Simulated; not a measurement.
Reactions of AlFH4N2 (`[NH2][Al]([NH2])[F]`).

Isolated molecules relaxed with PBE0-D4/def2-TZVP; ΔE leaves out vibrations. CCSD(T)/CBS adds triple-zeta CCSD(T) − MP2 to the extrapolated MP2 energy (def2 sets, frozen cores). This one scheme is used for every species. Functionals use def2-TZVPP. For Ga, Ge, Mg outer-core shells are correlated without core-valence functions, which leaves a few kJ/mol of doubt a bond. Scalar relativity is left out up to krypton. One conformer a species, not always the lowest.

| reaction | PBE0-D4 (kcal/mol) | CCSD(T)/CBS(def2) (kcal/mol) |
| --- | --- | --- |
| `[NH2][Al]([NH2])[F]` + `CO[SiH2]O[SiH3]` → `[NH2][Al]([F])[O][SiH3]` + `CO[SiH2]N` | -2.4 | -1.9 |
| `[NH2][Al]([NH2])[F]` + `[SiH3]SCS` → `[NH2][Al]([NH2])[SH]` + `FCS[SiH3]` | 24.2 | 27.4 |
| `[NH2][Al]([NH2])[F]` + `C[S][Mg][NH2]` → `C[S][Al]([NH2])[F]` + `[NH2][Mg][NH2]` | 9.9 | 10.0 |
| `[NH2][Al]([NH2])[F]` + H₂S → `[NH2][Al]([F])[SH]` + NH₃ | -7.5 | -6.1 |
| `[NH2][Al]([NH2])[F]` + HCl → `[NH2][Al]([NH2])[Cl]` + H–F | 3.0 | 4.1 |
| `[NH2][Al]([NH2])[F]` + `[Cl][Ga]([Cl])[Cl]` → `[NH2][Al]([F])[Cl]` + `[NH2][Ga]([Cl])[Cl]` | -2.4 | -3.7 |
| `[NH2][Al]([NH2])[F]` + `N=C([SiH3])[SiH2]N` → `N[SiH2][Al]([NH2])[F]` + `N=C(N)[SiH3]` | 15.9 | 22.6 |
| `[NH2][Al]([NH2])[F]` + `C#C` → `C#[C][Al]([NH2])[F]` + NH₃ | 4.2 | 5.0 |
| `[NH2][Al]([NH2])[F]` + `N=[C](O)[GeH2][OH]` → `N=[C](O)[Al]([NH2])[NH2]` + `[OH][GeH2][F]` | 23.5 | 24.9 |
| `[NH2][Al]([NH2])[F]` + H–F → `[NH2][Al]([F])[F]` + NH₃ | -22.1 | -22.7 |

Largest T1 diagnostic: 0.014, for `N=C(N)[SiH3]`.

Wall-clock times of runs on species here (2 to 13 atoms): PBE0-D4/def2-TZVPP single point (28 runs), 0.15 to 6 s each; PBE0-D4/def2-TZVP vibrational analysis (23 runs), 1.2 s to 4.4 min each. They ran on 2 to 4 threads of various AMD EPYC and Arm Neoverse processors (where recorded). Some hosts were shared, and the program was a development build.
